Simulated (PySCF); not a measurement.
## Dipole response of U⁷⁷⁺ (uranium, charge +77)

[Ne] 3s2 3p3, high-spin 4S determinant. Computed with PySCF 2.14 in an uncontracted even-tempered set (16 s from 27 bohr⁻², ratio 2.5; 13 p from 36 bohr⁻², ratio 2.5; 4 d from 130 bohr⁻², ratio 2.7; 4 f from 200 bohr⁻², ratio 2.7), with scalar relativity by spin-free X2C-1e. Coupled (time-dependent) response in atomic units; α is the mean over directions.

| method | mean α (bohr³) | C₆ (like pair) | S(−4) |
| --- | --- | --- | --- |
| UHF | 0.0005775 | 1.257e-05 | 3.082e-07 |
| PBE0 | 0.0005734 | 1.246e-05 | 3.024e-07 |

S(−4) is the Cauchy moment in α(ω) = α(0) + S(−4) ω² + …

α(iu) at UHF:

```tsv
u (hartree)	α(iu) (bohr³)
0	0.0005775
5.00	0.0005699
10.0	0.0005485
20.0	0.0004787
30.0	0.0003986
40.0	0.0003269
50.0	0.0002692
75.0	0.0001763
100	0.0001272
150	8.129e-05
250	4.866e-05
```

For an ion, C₆ is the dispersion term alone; charge-induced terms of lower order in 1/R come first.

Spin-orbit coupling, which splits the p, d and f shells strongly at this Z, is absent. Spin-orbit coupling is strong in this species (close to jj coupling), so the high-spin LS determinant is a model state, not a physical level.
